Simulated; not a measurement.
`[GeH3][CH]=[Se]` + `C1=CN1` → `[GeH3][N]1C=C1` + `C=[Se]`  (ligand exchange at a Ge–C bond)

Gas-phase electronic energies from the program, PBE0-D4/def2-TZVP geometries. CBS: MP2 limit from def2 TZ/QZ plus the TZ coupled-cluster correction, frozen cores. For Ge, Se outer-core shells are correlated without core-valence functions, which leaves a few kJ/mol of doubt a bond. Scalar relativity is left out up to krypton.

`[GeH3][CH]=[Se]`:

```xyz
7

Ge    0.166    0.723   -0.396
C    -0.090   -0.955    0.569
Se   -1.577   -1.879    0.581
H    -1.112    1.044   -1.174
H     1.370    0.572   -1.344
H     0.488    1.832    0.621
H     0.755   -1.338    1.142
```

`C1=CN1`:

Z-matrix (Å, degrees):
```
C
N 1 1.502
C 1 1.269 2 65.0
H 1 1.074 2 138.0 3 -172.9
H 2 1.024 1 107.6 3 -98.5
H 3 1.074 1 156.4 2 -168.1
```

`[GeH3][N]1C=C1`:

Z-matrix (Å, degrees):
```
Ge
N 1 1.882
H 1 1.538 2 107.7
H 1 1.548 2 111.2 3 -120.8
H 1 1.538 2 107.7 3 118.4
C 2 1.504 1 116.4 3 92.8
C 2 1.504 1 116.4 3 149.0
H 6 1.074 2 138.2 1 -81.2
H 7 1.074 2 138.2 1 81.2
```

`C=[Se]`:

Cartesian coordinates in Å:
```
C -0.140 -0.034 -0.035
Se 1.502 0.368 0.377
H -0.985 0.511 0.379
H -0.377 -0.844 -0.721
```

```json
{"species": "`[GeH3][CH]=[Se]`", "SCS-MP2/def2-QZVPP energy (Eh)": "-4516.63476"}
{"species": "`C1=CN1`", "SCS-MP2/def2-QZVPP energy (Eh)": "-132.39537"}
{"species": "`[GeH3][N]1C=C1`", "SCS-MP2/def2-QZVPP energy (Eh)": "-2209.43859"}
{"species": "`C=[Se]`", "SCS-MP2/def2-QZVPP energy (Eh)": "-2439.58988"}
```

**Question.** Work out ΔE.

**Answer.** ΔE = (-2209.43859) + (-2439.58988) − (-4516.63476) − (-132.39537) = 0.00166 Eh = +4.4 kJ/mol. CCSD(T)/CBS gives +6.0 kJ/mol.

Largest T1 diagnostic among the species: 0.015.

Leaving LDA and LC-ωPBE aside and taking each functional with its dispersion term where it has one, the values, not all of them listed here, spread over 8.6 kJ/mol, from BLYP-D4 to HSE06-D4.

Wall-clock times of runs on species here (4 to 9 atoms): PBE0-D4/def2-TZVP relaxation (4 runs), 2.4 to 26 s each on 2 to 4 threads; MP2/def2-QZVPP single point (3 runs), 4.4 to 28 s each on 2 threads; CCSD(T)/def2-QZVPP single point, 33 s on 4 threads; PBE0-D4/def2-TZVP vibrational analysis (4 runs), 11 s to 2.4 min each on 2 to 4 threads. They ran on Arm Neoverse V1 or Arm Neoverse V2. The hosts were shared, so the times are rough. The program was a development build.
